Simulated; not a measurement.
Reactions of CH$_{8}$GeN$_{2}$ (`N[CH2][GeH2][NH2]`).

Gas-phase electronic energies from the program, PBE0-D4/def2-TZVP geometries. CBS: MP2 limit from def2 TZ/QZ plus the TZ coupled-cluster correction, frozen cores. This one scheme is used for every species. For Ge outer-core shells are correlated without core-valence functions, which leaves a few kJ/mol of doubt a bond. Scalar relativity is left out up to krypton. Each species was taken in one conformer, which may not be the lowest.

Task: Order these by ΔE at CCSD(T)/CBS, lowest first. (An estimate is asked.)
A. `N[CH2][GeH2][NH2]` + `C#C[SiH2]O` → `[NH2][GeH2][OH]` + `C#C[SiH2]CN`
B. `N[CH2][GeH2][NH2]` + `N[SiH3]` → `N[SiH2][GeH2][NH2]` + CH₃NH₂
C. `N[CH2][GeH2][NH2]` + `O=CO` → `NCOC=O` + `[NH2][GeH3]`
D. `N[CH2][GeH2][NH2]` + H₂O → `[NH2][GeH2][CH2]O` + NH₃
E. `N[CH2][GeH2][NH2]` + `N[SiH2]N` → `N[SiH2][NH][GeH2][NH2]` + CH₃NH₂
F. `N[CH2][GeH2][NH2]` + H–F → `[NH2][GeH2][F]` + CH₃NH₂

Result: F (-0.98 eV), E (-0.48 eV), B (-0.27 eV), D (+0.11 eV), C (+0.29 eV), A (+0.49 eV).

Largest T1 diagnostic: 0.016, for `O=CO`.

Wall times of runs on species here: PBE0-D4/def2-TZVP vibrational analysis (12 runs), 0.8 s to 1.7 min each. They ran on 2 to 4 threads of various AMD EPYC and Arm Neoverse processors (where recorded). Some shared hosts; development build.
